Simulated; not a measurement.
Exchange energies: the exact (Fock) value of the Kohn-Sham orbitals and density-functional approximations, as 100 (|E| - |E exact|)/|E exact|, negative where the magnitude is too small. Species: As3+ [Ar] 3d10 4s2; Tb32+ [Ar] 3d10 4s2 4p3; Og [Rn] 5f14 6d10 7s2 7p6. Method: non-relativistic Kohn-Sham, r2SCAN, spin-polarised, spherical densities, point nucleus; meta-GGA in the generalised Kohn-Sham scheme; computed with a radial shooting solver on a logarithmic mesh with Libxc functionals. Every spin shell is full or empty, so the densities are truly spherical. Functionals are evaluated on that one density, not self-consistently.

functional           As3+     Tb32+        Og
exact (hartree)  -80.5246  -199.148  -645.786
LDA                 -5.66     -5.06     -3.23
B88                 +0.19     0.00     0.00
PW91                +0.14     -0.06     -0.01
PW86                +0.23     -0.23     -0.55
OPTX                +0.93     +1.24     +2.28
SOGGA               -2.51     -2.37     -1.58
G96                 +0.44     +0.34     +0.44
APBE                +0.58     +0.27     +0.13
MS2                 -0.30     -0.63     -0.72

Timing: 3 timed runs behind this took 0.17 to 0.37 s of wall time each, on one thread of AMD EPYC 7R43. The hosts were shared with other jobs.
